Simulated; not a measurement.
All-electron atom: Mt in [Rn] 5f14 6d7 7s2 (a chosen configuration; the ground configuration is not known).

Calculated with a radial shooting solver on a logarithmic mesh with Libxc functionals: Dirac Kohn-Sham, BP86, spin-unpolarised, spherical densities, finite nucleus; open shells are shared between the two j in proportion to 2j + 1; Fermi nuclear charge, rms radius 6.02 fm (estimated from 0.836 A^(1/3) + 0.57 fm).

Energy parts (eV):
total: -1196050.62
kinetic: 1657154.31
electron-nucleus: -3265842.45
Hartree: 430837.24
exchange-correlation: -18199.71

Orbitals (lengths in bohr, moments of r in powers of bohr; r(max) is where P^2 peaks):
| orbital | occ. | eigenvalue (eV) | r(max) |
|---|---|---|---|
| 1s1/2 | 2 | -177797.4 | 0.005677 |
| 2s1/2 | 2 | -35639.59 | 0.03651 |
| 2p1/2 | 2 | -34687.87 | 0.02424 |
| 2p3/2 | 4 | -25389.22 | 0.03572 |
| 3s1/2 | 2 | -9467.984 | 0.1047 |
| 3p1/2 | 2 | -9003.820 | 0.09545 |
| 3p3/2 | 4 | -6770.288 | 0.1177 |
| 3d3/2 | 4 | -6039.276 | 0.08922 |
| 3d5/2 | 6 | -5644.432 | 0.09476 |
| 4s1/2 | 2 | -2655.434 | 0.2319 |
| 4p1/2 | 2 | -2430.106 | 0.2262 |
| 4p3/2 | 4 | -1801.118 | 0.2672 |
| 4d3/2 | 4 | -1448.722 | 0.2533 |
| 4d5/2 | 6 | -1344.177 | 0.2641 |
| 4f5/2 | 6 | -880.9632 | 0.2168 |
| 4f7/2 | 8 | -850.5728 | 0.2214 |
| 5s1/2 | 2 | -664.1963 | 0.4640 |
| 5p1/2 | 2 | -565.2004 | 0.4692 |
| 5p3/2 | 4 | -389.5104 | 0.5475 |
| 5d3/2 | 4 | -244.9518 | 0.5689 |
| 5d5/2 | 6 | -219.6978 | 0.5917 |
| 6s1/2 | 2 | -111.2086 | 0.9347 |
| 6p1/2 | 2 | -77.3423 | 0.9881 |
| 5f5/2 | 6 | -52.1383 | 0.6492 |
| 5f7/2 | 8 | -47.2239 | 0.6625 |
| 6p3/2 | 4 | -43.8916 | 1.189 |
| 7s1/2 | 2 | -8.2772 | 2.280 |
| 6d3/2 | 2.8 | -7.4601 | 1.484 |
| 6d5/2 | 4.2 | -5.2523 | 1.585 |

The highest occupied level is 6d5/2 at -5.252 eV. Summed over all electrons, <r^2> = 82.29 bohr^2, which gives a Langevin (diamagnetic) susceptibility term of -65.2 x 10^-6 cm^3/mol.

Run time: the run behind this took 0.2 s (wall time) on one thread of Arm Neoverse V2. The host was shared with other jobs, which can slow a run.
